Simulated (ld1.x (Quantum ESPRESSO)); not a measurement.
# Scattering properties, RRKJ potential for copper

- Element: Cu
- Generator: ld1.x (Quantum ESPRESSO) 7.5
- Type: norm-conserving RRKJ (Kleinman–Bylander form)
- Functional: PBE
- Relativity: scalar-relativistic
- Frozen core: [Ne]
- Valence charge: 19
- Reference configuration: 3s2 3p6 3d10 4s1 4p0
- Partial waves: 3p (bound): rc 0.95 bohr; 3d (bound): rc 1.20 bohr; 3s (bound): rc 0.65 bohr
- Local potential: the s channel
- Core correction: a·sin(br)/r model core inside 0.35 bohr
- rho0: 0.02

Occupied shells without a wave of their own: 4s. They enter only through the test configuration that unscreens the potential, and ld1.x also counts them in the model core charge.

The phase is arctan(r·u′/u) with u = r·R(r), unwrapped; energies in Ry, scanned from -10 to 5 Ry. A pole is an energy at which the radial function vanishes at the test radius. The pseudo phase is shifted by a multiple of π to meet the all-electron one at the reference energy, and phase errors are pseudo minus all-electron; the curves can meet again beyond the range given. Levels narrower than the energy grid can be missing from the lists of poles.

```json
{"channel": "s", "radius (bohr)": "1.30", "reference energy (Ry)": "-8.43", "poles, all-electron": "-7.50", "poles, pseudo": "-7.51", "unbroken range about the reference energy with phases within 0.05 rad": "below 4.1", "phase error 1 Ry above the reference energy (rad)": "-0.000"}
{"channel": "p", "radius (bohr)": "1.30", "reference energy (Ry)": "-5.30", "poles, all-electron": "-4.11", "poles, pseudo": "-4.11", "unbroken range about the reference energy with phases within 0.05 rad": "the whole range", "phase error 1 Ry above the reference energy (rad)": "-0.000"}
{"channel": "d", "radius (bohr)": "1.30", "reference energy (Ry)": "-0.37", "poles, all-electron": "1.36", "poles, pseudo": "1.41", "unbroken range about the reference energy with phases within 0.05 rad": "the whole range", "phase error 1 Ry above the reference energy (rad)": "+0.004"}
```

ld1.x takes every shell without a wave as core, so the model core holds the 4s electrons as well and exchange and correlation see them twice. This cancels in the reference configuration, but the file is broken for other ones, and its errors say nothing about a proper core correction.

Phases in the d channel:

| E (Ry) | all-electron | pseudo |
| --- | --- | --- |
| -10.00 | 1.330 | 1.331 |
| -9.76 | 1.327 | 1.328 |
| -9.52 | 1.324 | 1.325 |
| -9.28 | 1.320 | 1.321 |
| -9.04 | 1.317 | 1.318 |
| -8.80 | 1.313 | 1.314 |
| -8.56 | 1.310 | 1.311 |
| -8.32 | 1.306 | 1.307 |
| -8.08 | 1.301 | 1.303 |
| -7.84 | 1.297 | 1.298 |
| -7.60 | 1.292 | 1.294 |
| -7.36 | 1.288 | 1.289 |
| -7.12 | 1.282 | 1.284 |
| -6.88 | 1.277 | 1.278 |
| -6.64 | 1.271 | 1.273 |
| -6.40 | 1.265 | 1.266 |
| -6.16 | 1.258 | 1.260 |
| -5.92 | 1.251 | 1.253 |
| -5.68 | 1.243 | 1.245 |
| -5.44 | 1.234 | 1.237 |
| -5.20 | 1.225 | 1.228 |
| -4.96 | 1.215 | 1.218 |
| -4.72 | 1.204 | 1.207 |
| -4.48 | 1.192 | 1.195 |
| -4.24 | 1.178 | 1.181 |
| -4.00 | 1.163 | 1.166 |
| -3.76 | 1.145 | 1.149 |
| -3.52 | 1.125 | 1.129 |
| -3.28 | 1.101 | 1.105 |
| -3.04 | 1.074 | 1.078 |
| -2.80 | 1.040 | 1.045 |
| -2.56 | 1.000 | 1.005 |
| -2.32 | 0.949 | 0.954 |
| -2.08 | 0.883 | 0.888 |
| -1.84 | 0.795 | 0.801 |
| -1.60 | 0.673 | 0.680 |
| -1.36 | 0.500 | 0.507 |
| -1.12 | 0.252 | 0.257 |
| -0.88 | -0.083 | -0.080 |
| -0.64 | -0.458 | -0.457 |
| -0.40 | -0.785 | -0.785 |
| -0.16 | -1.025 | -1.024 |
| 0.08 | -1.192 | -1.191 |
| 0.32 | -1.311 | -1.308 |
| 0.56 | -1.397 | -1.394 |
| 0.80 | -1.464 | -1.459 |
| 1.04 | -1.516 | -1.510 |
| 1.28 | -1.558 | -1.551 |
| 1.52 | -1.593 | -1.586 |
| 1.76 | -1.624 | -1.615 |
| 2.00 | -1.651 | -1.641 |
| 2.24 | -1.675 | -1.664 |
| 2.48 | -1.697 | -1.685 |
| 2.72 | -1.717 | -1.704 |
| 2.96 | -1.737 | -1.721 |
| 3.20 | -1.755 | -1.738 |
| 3.44 | -1.773 | -1.754 |
| 3.68 | -1.790 | -1.769 |
| 3.92 | -1.808 | -1.784 |
| 4.16 | -1.825 | -1.799 |
| 4.40 | -1.843 | -1.814 |
| 4.64 | -1.862 | -1.829 |
| 4.88 | -1.881 | -1.844 |

The run behind this took 1.6 s of wall time on one thread (processor not recorded).
